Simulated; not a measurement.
Ta(NEt)(OSiH3)3 (C2H14NO3Si3Ta) was relaxed with r2SCAN-D4 (def2-SVP) in these states: charge -1 doublet, neutral singlet, neutral triplet. The geometries follow in no particular order.

In the def2 sets Ta takes a core potential; there is no spin–orbit coupling.

A:

```xyz
24

Ta    0.6418    0.1641   -0.1704
N    -1.1897   -0.2032   -0.8042
C    -2.5869   -0.0416   -0.8030
C    -3.1684   -0.7001    0.4646
H    -2.8865    1.0276   -0.8139
H    -3.0394   -0.5300   -1.6896
H    -4.2646   -0.6018    0.4600
H    -2.9096   -1.7695    0.4973
H    -2.7721   -0.2173    1.3711
O     0.3733   -1.0685    1.2915
Si    0.1607   -2.4721    2.1593
H     1.4326   -2.8405    2.8469
H    -0.2482   -3.5868    1.2529
H    -0.9074   -2.2573    3.1795
O     1.8010    1.3846    0.7853
Si    2.4669    2.6385    1.6447
H     3.8031    2.9841    1.0749
H     2.6331    2.2455    3.0773
H     1.5831    3.8436    1.5750
O     1.2759    0.5559   -1.9460
Si    1.8266    0.3954   -3.5093
H     2.5439   -0.9046   -3.6674
H     2.7600    1.5159   -3.8233
H     0.6708    0.4383   -4.4531
```

B:

| atom | x (Å) | y (Å) | z (Å) |
| --- | --- | --- | --- |
| Ta1 | 0.634 | -0.032 | -0.511 |
| N2 | -0.687 | -0.623 | 0.592 |
| C3 | -1.913 | -0.946 | 1.225 |
| C4 | -2.345 | 0.098 | 2.261 |
| H5 | -2.736 | -1.063 | 0.484 |
| H6 | -1.841 | -1.933 | 1.735 |
| H7 | -3.290 | -0.186 | 2.758 |
| H8 | -1.564 | 0.216 | 3.031 |
| H9 | -2.481 | 1.080 | 1.779 |
| O10 | 1.240 | 1.628 | 0.423 |
| Si11 | 1.184 | 2.319 | 1.905 |
| H12 | 2.067 | 3.537 | 1.950 |
| H13 | 1.659 | 1.413 | 3.005 |
| H14 | -0.190 | 2.788 | 2.289 |
| O15 | 0.868 | 0.877 | -2.315 |
| Si16 | 0.667 | 1.681 | -3.709 |
| H17 | 1.503 | 1.120 | -4.829 |
| H18 | 1.040 | 3.136 | -3.608 |
| H19 | -0.754 | 1.655 | -4.209 |
| O20 | 1.343 | -1.750 | -1.240 |
| Si21 | 1.378 | -3.336 | -0.843 |
| H22 | 2.344 | -3.634 | 0.270 |
| H23 | 1.827 | -4.161 | -2.019 |
| H24 | 0.046 | -3.885 | -0.422 |

C:

```xyz
24

Ta   -0.398   -0.284   -0.823
N     0.358   -0.263    0.790
C     0.965   -0.173    2.078
C     1.228    1.272    2.496
H     0.317   -0.663    2.831
H     1.918   -0.739    2.082
H     1.697    1.314    3.493
H     1.899    1.769    1.778
H     0.287    1.842    2.532
O    -0.241    1.487   -1.561
Si    0.274    3.074   -1.484
H    -0.348    3.838   -2.602
H     1.760    3.131   -1.610
H    -0.134    3.682   -0.183
O    -2.249   -0.768   -0.601
Si   -3.605   -1.153    0.292
H    -4.478   -2.055   -0.515
H    -4.354    0.095    0.624
H    -3.211   -1.846    1.555
O     0.540   -1.572   -1.904
Si    1.688   -2.735   -2.238
H     2.493   -2.304   -3.417
H     1.005   -4.024   -2.549
H     2.591   -2.923   -1.064
```

Task: Judge from the bond lengths which geometry belongs to which state (an estimate).

Result: A is the neutral triplet (Ta1–N2 1.973 Å, Ta1–O15 1.936 Å, Ta1–O10 1.931 Å); B is the charge -1 doublet (Ta1–N2 1.820 Å, Ta1–O15 2.033 Å, Ta1–O10 1.999 Å); C is the neutral singlet (Ta1–N2 1.781 Å, Ta1–O15 1.926 Å, Ta1–O10 1.925 Å).

At r2SCAN-D4/def2-SVP the highest occupied level of the relaxed charge -1 doublet lies above zero (up to 0.32 eV). By energy differences its removal costs 0.35 eV (each at its own geometry, to the charge 0 singlet, at PBE0-D4/def2-TZVP). At PBE0-D4/def2-TZVP a singlet lies 2.92 eV below the neutral triplet.

Timing: 3 timed runs behind this (r2SCAN-D4/def2-SVP relaxation; inputs of 24 atoms) took 81 s to 2.2 min of wall time each, on one NVIDIA H100 GPU, with 2 threads of AMD EPYC 7R13. Launch command: `dft run in.yaml --threads 2 --pin off --events-out ev --progress --plain --max-ram 22528MiB --backend cuda --devices 0, --max-vram 18GiB`. The hosts and some GPUs were shared, and the program was a development build.
